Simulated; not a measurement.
Program: an electronic-structure code. Geometries: PBE0-D4/def2-TZVP. ΔE: electronic, gas phase. CCSD(T)/CBS is the MP2 limit (def2-TZVPP, def2-QZVPP) plus CCSD(T) − MP2 in def2-TZVPP, frozen cores. DFT in def2-TZVPP. Each species was taken in one conformer, which may not be the lowest.

Reaction (cleavage of the Si–Si bond): `C[SiH2][SiH]([AlH2])Cl` + `[CH3][AlH][OH]` → `[CH3][AlH][O][SiH2]C` + `[AlH2][SiH2]Cl`

(1) Is it downhill or uphill in electronic energy at CCSD(T)/CBS, and by how much? (Estimate.)

(2) What do these levels give: PBE0, CCSD/def2-TZVPP, SCS-MP2/def2-QZVPP, HF/CBS(def2), MP2/CBS(def2), CCSD/CBS(def2)? (Best estimate.)

Largest T1 diagnostic among the species: 0.011.

Results:

(1) The program gave: Downhill: ΔE = -1.11 eV.

(2) The calculation gave: PBE0 -0.95, CCSD/def2-TZVPP -1.18, SCS-MP2/def2-QZVPP -1.23, HF/CBS(def2) -1.50, MP2/CBS(def2) -1.15, CCSD/CBS(def2) -1.16 eV.

From PBE to PBE0 (25 % exact exchange), in def2-TZVPP and without D4, ΔE moves by −0.10 eV. In def2-TZVPP, CCSD(T) changes the Hartree–Fock value by +0.35 eV (the triples alone add +0.06 eV) and MP2 changes it by +0.31 eV. The D4 term adds +0.04 eV with B3LYP and +0.03 eV with PBE0; it sums over pairs of atoms, weighted by their polarisabilities, and B3LYP, whose exchange is more repulsive, gets the larger term.

B3LYP here is the variant with VWN-RPA as its local correlation; programs differ in this.

Wall times of runs on species here (7 to 14 atoms): PBE0-D4/def2-TZVPP single point (4 runs), 1.4 to 9.5 s each; CCSD(T)/def2-TZVPP single point (4 runs), 25 s to 22 min each. They ran on 2 to 4 threads of various AMD EPYC and Arm Neoverse processors (where recorded). Some hosts were shared, and the program was a development build.
